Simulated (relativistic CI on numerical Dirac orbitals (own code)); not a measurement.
# Line list: Electric-dipole lines, Ra31+

These numbers are calculated, not measured: Dirac-Coulomb-Breit CI, orbitals from a KLI potential per configuration, model QED (radiative potential, 1s self-energy scaled to tabulated hydrogen-like ionisation energies), unscaled Slater integrals (own radial code, finite nucleus).

Configuration list (outside the closed core [Ar] 3d10): 4s²4p⁶4d¹⁰4f¹¹, 4s²4p⁶4d¹⁰4f¹⁰5s, 4s²4p⁶4d⁹4f¹², 4s²4p⁶4d¹⁰4f⁹5s², 4s²4p⁶4d¹⁰4f¹⁰5p, 4s²4p⁶4d⁸4f¹³, 4s²4p⁶4d¹⁰4f⁹5s5p, 4s²4p⁵4d¹⁰4f¹², 4s²4p⁶4d¹⁰4f¹⁰5d, 4s²4p⁶4d¹⁰4f⁹5p², 4s²4p⁶4d⁹4f¹⁰5s², 4s²4p⁶4d⁹4f¹¹5s, 4s4p⁶4d¹⁰4f¹², 4s²4p⁶4d¹⁰4f¹⁰6s, 4s²4p⁴4d¹⁰4f¹³, 4s²4p⁵4d⁹4f¹³, 4p⁶4d¹⁰4f¹³, 4s4p⁶4d⁹4f¹³, 4s4p⁶4d¹⁰4f¹¹5s, 4s4p⁵4d¹⁰4f¹³. Levels of other configurations are missing.

| λ vac (Å) | Lower | Upper | A (s⁻¹) | log gf | S velocity/length |
| --- | --- | --- | --- | --- | --- |
| 194.51 | 4s²4p⁶4d¹⁰4f¹⁰5s ⁶I17/2 [42] | 4s²4p⁶4d¹⁰4f¹⁰5p ⁴K°17/2 [248] | 1.41e+10 | 0.16 | 0.75 |
| 196.66 | 4s²4p⁶4d¹⁰4f¹⁰5s ⁴K17/2 [55] | 4s²4p⁶4d¹⁰4f¹⁰5p ⁴K°17/2 [265] | 1.28e+10 | 0.12 | 0.77 |
| 196.77 | 4s²4p⁶4d¹⁰4f¹⁰5s ⁶I15/2 [48] | 4s²4p⁶4d¹⁰4f¹⁰5p ⁴K°15/2 [257] | 1.29e+10 | 0.08 | 0.74 |
| 197.63 | 4s²4p⁶4d¹⁰4f¹⁰5s ⁴M21/2 [78] | 4s²4p⁶4d¹⁰4f¹⁰5p ⁴L°19/2 [287] | 2.31e+10 | 0.43 | 0.55 |
| 197.95 | 4s²4p⁶4d¹⁰4f¹⁰5s ⁴L19/2 [66] | 4s²4p⁶4d¹⁰4f¹⁰5p ⁴K°17/2 [277] | 2.24e+10 | 0.37 | 0.58 |
| 198.18 | 4s²4p⁶4d¹⁰4f¹⁰5s ⁶I13/2 [47] | 4s²4p⁶4d¹⁰4f¹⁰5p ⁴G°11/2 [256] | 1.89e+10 | 0.13 | 0.65 |
| 198.49 | 4s²4p⁶4d¹⁰4f¹⁰5s ⁴K17/2 [55] | 4s²4p⁶4d¹⁰4f¹⁰5p ⁴I°15/2 [264] | 2.18e+10 | 0.31 | 0.61 |
| 198.58 | 4s²4p⁶4d¹⁰4f¹⁰5s ⁶I17/2 [42] | 4s²4p⁶4d¹⁰4f¹⁰5p ⁶H°15/2 [247] | 2.31e+10 | 0.34 | 0.62 |
| 199.04 | 4s²4p⁶4d¹⁰4f¹⁰5s ⁴I15/2 [75] | 4s²4p⁶4d¹⁰4f¹⁰5p ⁴I°13/2 [283] | 2.11e+10 | 0.24 | 0.62 |
| 199.30 | 4s²4p⁶4d¹⁰4f¹⁰5s ⁶I15/2 [48] | 4s²4p⁶4d¹⁰4f¹⁰5p ⁶H°13/2 [255] | 2.05e+10 | 0.23 | 0.63 |
| 199.30 | 4s²4p⁶4d¹⁰4f¹⁰5s ⁴G11/2 [44] | 4s²4p⁶4d¹⁰4f¹⁰5p ⁴F°9/2 [251] | 2.36e+10 | 0.15 | 0.66 |
| 199.51 | 4s²4p⁶4d¹⁰4f¹⁰5s ⁴K13/2 [76] | 4s²4p⁶4d¹⁰4f¹⁰5p ²K°15/2 [284] | 2.01e+10 | 0.28 | 0.92 |
| 199.66 | 4s²4p⁶4d¹⁰4f¹⁰5s ²L15/2 [94] | 4s²4p⁶4d¹⁰4f¹⁰5p ²M°17/2 [302] | 2.11e+10 | 0.36 | 0.92 |
| 200.07 | 4s²4p⁶4d¹⁰4f¹⁰5s ⁶I11/2 [50] | 4s²4p⁶4d¹⁰4f¹⁰5p ⁴H°13/2 [258] | 1.80e+10 | 0.18 | 0.88 |
| 200.52 | 4s²4p⁶4d¹⁰4f¹⁰5s ⁴I15/2 [57] | 4s²4p⁶4d¹⁰4f¹⁰5p ⁴K°17/2 [265] | 1.99e+10 | 0.33 | 0.93 |
| 200.95 | 4s²4p⁶4d¹⁰4f¹⁰5s ²L17/2 [73] | 4s²4p⁶4d¹⁰4f¹⁰5p ²M°19/2 [279] | 2.05e+10 | 0.39 | 0.94 |
| 201.04 | 4s²4p⁶4d¹⁰4f¹⁰5s ²M19/2 [83] | 4s²4p⁶4d¹⁰4f¹⁰5p ²N°21/2 [289] | 2.23e+10 | 0.47 | 0.95 |
| 201.19 | 4s²4p⁶4d¹⁰4f¹⁰5s ²G9/2 [45] | 4s²4p⁶4d¹⁰4f¹⁰5p ⁴G°11/2 [252] | 1.92e+10 | 0.15 | 0.86 |
| 201.89 | 4s²4p⁶4d¹⁰4f¹⁰5s ⁴I13/2 [51] | 4s²4p⁶4d¹⁰4f¹⁰5p ⁴K°15/2 [257] | 1.42e+10 | 0.14 | 0.92 |
| 201.92 | 4s²4p⁶4d¹⁰4f¹⁰5s ⁴I15/2 [43] | 4s²4p⁶4d¹⁰4f¹⁰5p ⁴K°17/2 [248] | 1.97e+10 | 0.34 | 0.93 |

Terms are leading LS components. Brackets give the number of a level in order of energy, since labels repeat. The list gives strong lines, with weight on those to low levels, among the lowest 400 of 9793 levels, so that lines to higher ones, which can be the strongest, are missing. Levels whose partners in the same complex of configurations lie outside the list can be far off, and so can their lines. Rates are taken at the computed energies, electric ones in the length gauge. A velocity-to-length ratio far from 1 marks an uncertain rate.

At this charge energies of transitions that change n are usually good to better than 1 %, and those within a shell (Δn = 0) to a few per cent. Terms inside the open d or f shell come out 10 to 20 % too wide with unscaled integrals.

LS names give the leading component of a level, which can be under half, so a name can repeat, a term be missing and a line seem to break the LS rules.

Run time: the calculation behind this needed 16 s of wall time on one thread (processor not recorded).
